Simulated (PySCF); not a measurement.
Intended: C2H, charge -1, singlet, geometry from GFN2-xTB, PBE0/6-31+G*, IEF-PCM(water) in PySCF.

PySCF was given this input:
```python
from pyscf import gto, scf, dft, solvent

mol = gto.M(
    atom='''
C    -0.000000   -0.000000   -0.479965
C     0.000000    0.000000    0.746059
H    -0.000000   -0.000000   -1.596566
''',
    basis='6-31+g*',
    charge=-1,
    spin=0,
    verbose=4,
)

mf = dft.RKS(mol)
mf.xc = 'pbe0'
mf = mf.PCM()
mf.with_solvent.method = 'IEF-PCM'
mf.with_solvent.eps = 1.78
mf.kernel()
```

Output, abridged:

```
PySCF version 2.14.0

[INPUT] verbose = 4
[INPUT] num. atoms = 3
[INPUT] num. electrons = 14
[INPUT] charge = -1
[INPUT] spin (= nelec alpha-beta = 2S) = 0
[INPUT] symmetry False subgroup None
[INPUT] Mole.unit = angstrom
[INPUT] Symbol           X                Y                Z      unit          X                Y                Z       unit  Magmom
[INPUT]  1 C      0.000000000000   0.000000000000  -0.479965000000 AA    0.000000000000   0.000000000000  -0.907002399377 Bohr   0.0
[INPUT]  2 C      0.000000000000   0.000000000000   0.746059000000 AA    0.000000000000   0.000000000000   1.409847182767 Bohr   0.0
[INPUT]  3 H      0.000000000000   0.000000000000  -1.596566000000 AA    0.000000000000   0.000000000000  -3.017072479792 Bohr   0.0

nuclear repulsion = 19.7371931732209
number of shells = 18
number of NR pGTOs = 66
number of NR cGTOs = 38
basis = 6-31+g*
ecp = {}

******** <class 'pyscf.solvent._attach_solvent.PCMRKS'> ********
method = PCMRKS
initial guess = minao
damping factor = 0
level_shift factor = 0
DIIS = <class 'pyscf.scf.diis.CDIIS'>
diis_start_cycle = 1
diis_space = 8
diis_damp = 0
SCF conv_tol = 1e-09
SCF conv_tol_grad = None
SCF max_cycles = 50
direct_scf = True
direct_scf_tol = 1e-13
XC library pyscf.dft.libxc version 7.1.2
    S. Lehtola, C. Steigemann, M. J. T. Oliveira, and M. A. L. Marques,  SoftwareX 7, 1–5 (2018)
XC functionals = pbe0
    C. Adamo and V. Barone,  J. Chem. Phys. 110, 6158 (1999)
    M. Ernzerhof and G. E. Scuseria,  J. Chem. Phys. 110, 5029 (1999)
radial grids:
    Treutler-Ahlrichs [JCP 102, 346 (1995); DOI:10.1063/1.469408] (M4) radial grids

becke partition: Becke, JCP 88, 2547 (1988); DOI:10.1063/1.454033
pruning grids: <function nwchem_prune>
grids dens level: 3
symmetrized grids: False
atomic radii adjust function: <function treutler_atomic_radii_adjust>
small_rho_cutoff = 0
******** <class 'pyscf.solvent.pcm.PCM'> (In testing) ********

WARN: PCM is an experimental feature. It is still in testing.
Features and APIs may be changed in the future.

lebedev_order = 29 (302 grids per sphere)
eps = 1.78
frozen = False
Set gradient conv threshold to 3.16228e-05
Initial guess from minao.
tot grids = 38048
PCM E_diel = -3.0366532754254e-05
Solvent Energy = -3.0366532754254e-05
init E= -76.6153438215342
  HOMO = -0.318163236432755  LUMO = -0.0105374146335078  gap/eV = 8.37092
PCM E_diel = -0.0558703380050468
Solvent Energy = -0.0558703380050468
cycle= 1 E= -76.5712539752167  delta_E= 0.0441  |g|= 0.492  |ddm|= 2.13
  HOMO = 0.0150166142018811  LUMO = 0.120989899446899  gap/eV = 2.88368
PCM E_diel = -0.0366597578526202
Solvent Energy = -0.0366597578526202
cycle= 2 E= -76.4611686528162  delta_E= 0.11  |g|= 0.747  |ddm|= 10.7
  HOMO = -0.123713008223488  LUMO = 0.116618200072751  gap/eV = 6.53975
PCM E_diel = -0.0492303846742401
Solvent Energy = -0.0492303846742401
cycle= 3 E= -76.659274857377  delta_E= -0.198  |g|= 0.103  |ddm|= 7.97
  HOMO = -0.122551141938512  LUMO = 0.113145764759755  gap/eV = 6.41364
PCM E_diel = -0.0479750000194737
Solvent Energy = -0.0479750000194737
cycle= 4 E= -76.6613066218072  delta_E= -0.00203  |g|= 0.0571  |ddm|= 0.402
  HOMO = -0.122609060835762  LUMO = 0.1143780620511  gap/eV = 6.44875
PCM E_diel = -0.048152181941843
Solvent Energy = -0.048152181941843
cycle= 5 E= -76.6621814833291  delta_E= -0.000875  |g|= 0.00176  |ddm|= 0.0882
  HOMO = -0.123336307380341  LUMO = 0.11425231948905  gap/eV = 6.46512
PCM E_diel = -0.0481662455661787
Solvent Energy = -0.0481662455661787
cycle= 6 E= -76.6621825791885  delta_E= -1.1e-06  |g|= 0.000452  |ddm|= 0.0248
  HOMO = -0.123369341315698  LUMO = 0.114294934326946  gap/eV = 6.46717
PCM E_diel = -0.0481700639290463
Solvent Energy = -0.0481700639290463
cycle= 7 E= -76.6621826426704  delta_E= -6.35e-08  |g|= 3.88e-05  |ddm|= 0.00461
  HOMO = -0.123366396462323  LUMO = 0.114302304353491  gap/eV = 6.46729
PCM E_diel = -0.0481703474138401
Solvent Energy = -0.0481703474138401
cycle= 8 E= -76.6621826433075  delta_E= -6.37e-10  |g|= 3.4e-06  |ddm|= 0.000519
  HOMO = -0.123365064898848  LUMO = 0.114302150297525  gap/eV = 6.46725
PCM E_diel = -0.0481702367845403
Solvent Energy = -0.0481702367845403
Extra cycle  E= -76.6621826433019  delta_E= 5.63e-12  |g|= 6.14e-06  |ddm|= 8.49e-05
converged SCF energy = -76.6621826433019
```

Diagnose this run.

The optical dielectric constant of water was typed for the static one. The run ends without an error, but with the wrong result: -76.66218 Eh against -76.72592 Eh for the correct input (39.99 kcal/mol). Mend: 78.3553.
```diff
 mf.with_solvent.method = 'IEF-PCM'
-mf.with_solvent.eps = 1.78
+mf.with_solvent.eps = 78.3553
 mf.kernel()
```
